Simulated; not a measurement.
Consider the redistribution: `C[CH2][Al]([F])[Br]` + `C[NH][AlH2]` → `[F][AlH][Br]` + `CC[N](C)[AlH2]`.

Calculated with an electronic-structure code (gas phase, PBE0-D4/def2-TZVP geometries, no zero-point term in ΔE). CBS: MP2 limit from def2 TZ/QZ plus the TZ coupled-cluster correction, frozen cores. Functionals use def2-TZVPP. For Br outer-core shells are correlated without core-valence functions, which leaves a few kJ/mol of doubt a bond. Scalar relativity is left out up to krypton. Each species was taken in one conformer, which may not be the lowest.

`C[CH2][Al]([F])[Br]`:

Cartesian coordinates in Å:
```
C -1.243 -0.459 -0.114
C -0.234 0.655 0.157
Al 1.636 0.154 0.042
F 2.824 1.259 0.317
Br 2.314 -1.931 -0.464
H -2.271 -0.096 -0.030
H -1.124 -0.877 -1.116
H -1.130 -1.287 0.589
H -0.383 1.493 -0.535
H -0.388 1.088 1.154
```

`C[NH][AlH2]`:

Cartesian coordinates in Å:
```
C 0.312 -0.903 0.848
N -0.447 0.187 0.273
Al -0.154 1.057 -1.238
H -0.287 -1.814 0.962
H 0.723 -0.650 1.833
H 1.156 -1.150 0.199
H -1.234 0.443 0.850
H -1.162 2.217 -1.620
H 1.094 0.613 -2.106
```

`[F][AlH][Br]`:

Z-matrix (Å, degrees):
```
Al
F 1 1.641
Br 1 2.237 2 117.7
H 1 1.563 2 119.7 3 -180.0
```

`CC[N](C)[AlH2]`:

Z-matrix (Å, degrees):
```
C
C 1 1.512
H 1 1.093 2 111.6
H 1 1.092 2 110.0 3 -119.7
H 1 1.093 2 111.6 3 120.6
N 2 1.446 1 114.3 3 -60.3
H 2 1.102 1 109.1 3 177.1
H 2 1.102 1 109.1 3 62.3
Al 6 1.778 2 129.2 1 0.1
C 6 1.447 2 111.1 1 -179.9
H 9 1.585 6 114.7 2 180.0
H 9 1.582 6 122.1 2 -0.0
H 10 1.099 6 111.5 2 -59.9
H 10 1.099 6 111.5 2 59.8
H 10 1.092 6 110.8 2 180.0
```

Is it downhill or uphill in electronic energy at CCSD(T)/CBS, and by how much? (Estimate.)

Computed: Uphill: ΔE = +0.62 eV.

What do these levels give: LDA (SPW92), PBE-D4, r2SCAN0, CAM-B3LYP, HF/CBS(def2), CCSD/CBS(def2)? (An estimate is asked.)

The calculation gave: LDA (SPW92) 0.51, PBE-D4 0.63, r2SCAN0 0.66, CAM-B3LYP 0.64, HF/CBS(def2) 0.64, CCSD/CBS(def2) 0.64 eV.

Largest T1 diagnostic among the species: 0.012.

At CCSD(T), def2-SVP lies −0.14 eV from the extrapolated value and def2-TZVPP −0.02 eV. Leaving LDA and LC-ωPBE aside and taking each functional with its dispersion term where it has one, the values, not all of them listed here, spread over 0.12 eV, from B97M-V to B2PLYP. LDA lies −0.16 eV from PBE without D4. From BLYP to BHLYP (50 % exact exchange), in def2-TZVPP and without D4, ΔE moves by −0.05 eV.

Wall times of runs on species here (4 to 15 atoms): PBE-D4/def2-TZVPP single point (4 runs), 0.55 to 3 s each; PBE0-D4/def2-TZVPP single point (4 runs), 0.6 to 3.2 s each; CCSD(T)/def2-SVP single point (4 runs), 0.6 to 8.5 s each; B97M-V/def2-TZVPP single point (4 runs), 1.6 to 10 s each; PBE0-D4/def2-TZVP vibrational analysis (4 runs), 14 s to 3 min each; CCSD(T)/def2-TZVPP single point (4 runs), 5 s to 8.3 min each. They ran on 2 to 4 threads of Arm Neoverse V2 (where recorded). Some hosts were shared with other jobs. The program was a development build.
